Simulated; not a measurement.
Computed with an electronic-structure code on PBE0-D4/def2-TZVP structures; ΔE is electronic, products minus reactants. CCSD(T)/CBS adds triple-zeta CCSD(T) − MP2 to the extrapolated MP2 energy (def2 sets, frozen cores). DFT in def2-TZVPP. B3LYP here is the variant with VWN-RPA as its local correlation; programs differ in this. HSE06 is defined as in plane-wave codes. Each species was taken in one conformer, which may not be the lowest.

`[CH3][Al]([NH2])[AlH2]` + `BN([SiH3])[SiH3]` → `[BH2][Al]([CH3])[NH2]` + `[AlH2][N]([SiH3])[SiH3]`  (redistribution)

`[CH3][Al]([NH2])[AlH2]`:

```xyz
11

C    -1.375    1.161   -0.728
Al    0.125    0.111   -0.037
N     1.752    0.809   -0.182
Al    0.017   -2.233    1.085
H    -1.936    0.600   -1.483
H    -1.055    2.103   -1.182
H    -2.087    1.401    0.069
H     1.974    1.702   -0.594
H     2.595    0.363    0.144
H    -1.325   -3.094    1.196
H     1.315   -2.924    1.712
```

`BN([SiH3])[SiH3]`:

```xyz
12

B     0.386    0.951    1.313
N     0.083    0.157    0.190
Si    1.100    0.121   -1.235
Si   -1.376   -0.817    0.265
H     1.367    1.639    1.326
H    -0.356    0.929    2.260
H     0.317    0.548   -2.424
H     2.247    1.034   -1.021
H     1.583   -1.264   -1.476
H    -2.570    0.046    0.436
H    -1.298   -1.785    1.386
H    -1.484   -1.559   -1.019
```

`[BH2][Al]([CH3])[NH2]`:

Cartesian coordinates in Å:
```
B -1.751 -1.283 0.114
Al -0.142 0.108 -0.004
C 1.744 -0.422 -0.007
N -0.512 1.843 -0.105
H -2.219 -1.661 1.154
H -2.257 -1.786 -0.853
H 2.415 0.439 -0.079
H 2.005 -0.970 0.904
H 1.969 -1.088 -0.847
H 0.182 2.571 -0.164
H -1.434 2.248 -0.112
```

`[AlH2][N]([SiH3])[SiH3]`:

Cartesian coordinates in Å:
```
Al 0.399 -1.430 1.273
N 0.032 -0.117 0.104
Si 0.870 1.405 0.172
Si -1.171 -0.325 -1.133
H -0.404 -2.784 1.140
H 1.504 -1.158 2.369
H -0.085 2.525 0.393
H 1.587 1.671 -1.106
H 1.852 1.373 1.285
H -1.766 -1.681 -1.011
H -0.571 -0.174 -2.486
H -2.247 0.695 -1.000
```

```json
{"level": "BLYP-D4", "ΔE (kcal/mol)": "13.6", "difference from CCSD(T)/CBS": "1.1"}
{"level": "r2SCANh-D4", "ΔE (kcal/mol)": "12.9", "difference from CCSD(T)/CBS": "0.4"}
{"level": "HSE06-D4", "ΔE (kcal/mol)": "15.0", "difference from CCSD(T)/CBS": "2.5"}
{"level": "revPBE", "ΔE (kcal/mol)": "15.8", "difference from CCSD(T)/CBS": "3.3"}
{"level": "BLYP", "ΔE (kcal/mol)": "14.5", "difference from CCSD(T)/CBS": "2.0"}
{"level": "r2SCAN", "ΔE (kcal/mol)": "13.0", "difference from CCSD(T)/CBS": "0.5"}
{"level": "B3LYP", "ΔE (kcal/mol)": "13.9", "difference from CCSD(T)/CBS": "1.4"}
{"level": "CCSD/def2-SVP", "ΔE (kcal/mol)": "14.0", "difference from CCSD(T)/CBS": "1.5"}
{"level": "CCSD/def2-TZVPP", "ΔE (kcal/mol)": "12.7", "difference from CCSD(T)/CBS": "0.2"}
{"level": "HF/CBS(def2)", "ΔE (kcal/mol)": "12.0", "difference from CCSD(T)/CBS": "-0.5"}
{"level": "CCSD(T)/CBS", "ΔE (kcal/mol)": "12.5", "difference from CCSD(T)/CBS": "0"}
```

Largest T1 diagnostic among the species: 0.013.

From BLYP to BHLYP (50 % exact exchange), in def2-TZVPP and without D4, ΔE moves by −1.4 kcal/mol. At CCSD(T), def2-SVP lies +2.0 kcal/mol from the extrapolated value and def2-TZVPP +0.5 kcal/mol.

CCSD(T)/CBS has its own doubt, a few kJ/mol and more with outer-core shells, so smaller differences from it don't rank the levels.

Wall times of runs on species here (11 to 12 atoms): BLYP-D4/def2-TZVPP single point (4 runs), 1.4 to 3.5 s each; PBE0-D4/def2-TZVPP single point (4 runs), 1.9 to 4.5 s each; CCSD(T)/def2-SVP single point (4 runs), 1.9 to 4.7 s each; PBE0-D4/def2-TZVP relaxation (4 runs), 16 to 64 s each; PBE0-D4/def2-TZVP vibrational analysis (4 runs), 86 s to 3.5 min each; CCSD(T)/def2-TZVPP single point (4 runs), 30 s to 6.6 min each. They ran on 2 to 4 threads of various Arm Neoverse and Intel Xeon processors. The hosts were shared with other jobs. The program was a development build.
